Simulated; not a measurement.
A set of 12 reactions (ligand exchange), with CCSD(T)/CBS values in kJ/mol:

```tsv
reaction	ΔE
`C=[CH][AlH][Cl]` + NH₃ → `[NH2][AlH][Cl]` + `C=C`	-87.1
`F[SiH2]NC[SiH3]` + PH₃ → `[SiH3]P` + `CN[SiH2]F`	-39.6
`O[SiH2][SiH2]Cl` + `S[SiH](Cl)Cl` → `O[SiH2]S[SiH](Cl)Cl` + `[SiH3]Cl`	-89.0
`COB(O)Cl` + `O=C/C=C\O` → `O[B-]1(Cl)OC=CC=[O+]1` + CH₃OH	7.5
`[SiH3]O[SiH](Br)O[SiH3]` + `NB(O)O[SiH3]` → `NB(O[SiH3])O[SiH3]` + `O[SiH](Br)O[SiH3]`	16.9
`[CH3][ZnH]` + CH₃NH₂ → `C[NH][ZnH]` + CH₄	-35.3
`C=CCB(C)F` + CH₃OH → `COB(C)F` + `C=CC`	-138.6
`OB[SiH](O)F` + `O[SiH2]F` → `O[SiH](F)O[SiH2]F` + `BO`	-169.1
`CO[SiH](C)[SiH3]` + `O[BH][AlH2]` → `[AlH2][BH]O[SiH3]` + `CO[SiH2]C`	-85.6
`O[SiH2][SiH2]Cl` + `BNCC` → `BN(CC)[SiH2]Cl` + `O[SiH3]`	-56.4
`O[Si]([SiH3])(Cl)Cl` + `OC(O)(O)F` → `OC(O)(F)O[SiH3]` + `O[SiH](Cl)Cl`	-87.6
`BC=NB` + `[SiH3]N[SiH2]Cl` → `BN([SiH3])[SiH2]Cl` + `BN=C`	-116.1
```

Isolated molecules relaxed with PBE0-D4/def2-TZVP; ΔE leaves out vibrations. CBS: MP2 limit from def2 TZ/QZ plus the TZ coupled-cluster correction, frozen cores. This one scheme is used for every species. DFT in def2-TZVPP. For Br outer-core shells are correlated without core-valence functions, which leaves a few kJ/mol of doubt a bond. Scalar relativity is left out up to krypton. Each species was taken in one conformer, which may not be the lowest.

Give the mean, mean absolute and largest difference (level minus CCSD(T)/CBS, kJ/mol) for: PBE-D4, r2SCAN-D4, PBE0-D4, ωB97M-V, PBE, r2SCAN, PBE0, MP2/def2-TZVPP, SCS-MP2/def2-TZVPP, CCSD/def2-TZVPP, CCSD(T)/def2-TZVPP, HF/def2-QZVPP, SCS-MP2/def2-QZVPP, HF/CBS(def2). (An estimate is asked.)

The program gave:
```json
{"level": "PBE-D4", "mean": "11.3", "mean absolute": "12.6", "largest": "27.1"}
{"level": "r2SCAN-D4", "mean": "2.1", "mean absolute": "4.0", "largest": "10.8"}
{"level": "PBE0-D4", "mean": "7.0", "mean absolute": "8.2", "largest": "19.1"}
{"level": "ωB97M-V", "mean": "-0.5", "mean absolute": "1.8", "largest": "4.2"}
{"level": "PBE", "mean": "12.2", "mean absolute": "14.2", "largest": "30.4"}
{"level": "r2SCAN", "mean": "2.3", "mean absolute": "4.6", "largest": "12.4"}
{"level": "PBE0", "mean": "7.7", "mean absolute": "9.5", "largest": "22.3"}
{"level": "MP2/def2-TZVPP", "mean": "-4.0", "mean absolute": "4.5", "largest": "-12.4"}
{"level": "SCS-MP2/def2-TZVPP", "mean": "-4.1", "mean absolute": "5.4", "largest": "-11.6"}
{"level": "CCSD/def2-TZVPP", "mean": "-0.9", "mean absolute": "2.2", "largest": "-4.2"}
{"level": "CCSD(T)/def2-TZVPP", "mean": "-0.1", "mean absolute": "1.1", "largest": "-2.6"}
{"level": "HF/def2-QZVPP", "mean": "-8.3", "mean absolute": "10.8", "largest": "-29.7"}
{"level": "SCS-MP2/def2-QZVPP", "mean": "-4.3", "mean absolute": "5.3", "largest": "-12.6"}
{"level": "HF/CBS(def2)", "mean": "-8.4", "mean absolute": "10.9", "largest": "-30.1"}
```

The largest T1 diagnostic in the set is 0.018, for `O=C/C=C\O` (customary mark 0.02).

CCSD(T)/CBS is a level of theory with its own doubt, and the functionals carry their triple-zeta basis error, so these figures describe this set and don't rank the functionals.

Wall times of runs on species here (4 to 15 atoms): PBE-D4/def2-TZVPP single point (46 runs), 0.3 to 4.6 s each on 2 to 8 threads, plus one NVIDIA H100 GPU for 5 of the runs; r2SCAN-D4/def2-TZVPP single point (46 runs), 0.6 to 9.5 s each on 2 to 8 threads, plus one NVIDIA H100 GPU for 5 of the runs; wB97M-V/def2-TZVPP single point (46 runs), 0.9 to 15 s each on 2 to 8 threads, plus one NVIDIA H100 GPU for 5 of the runs; MP2/def2-QZVPP single point (34 runs), 3.4 to 32 s each on 2 to 8 threads, plus one NVIDIA H100 GPU for 5 of the runs; PBE0-D4/def2-TZVP relaxation (46 runs), 0.85 s to 4.5 min each on 2 to 8 threads, plus one NVIDIA H100 GPU for 6 of the runs; PBE0-D4/def2-TZVP vibrational analysis (37 runs), 1.7 s to 3.2 min each on 2 to 8 threads. They ran on various AMD EPYC, Arm Neoverse and Intel Xeon processors (where recorded). Some hosts and some GPUs were shared with other jobs. The program was a development build.
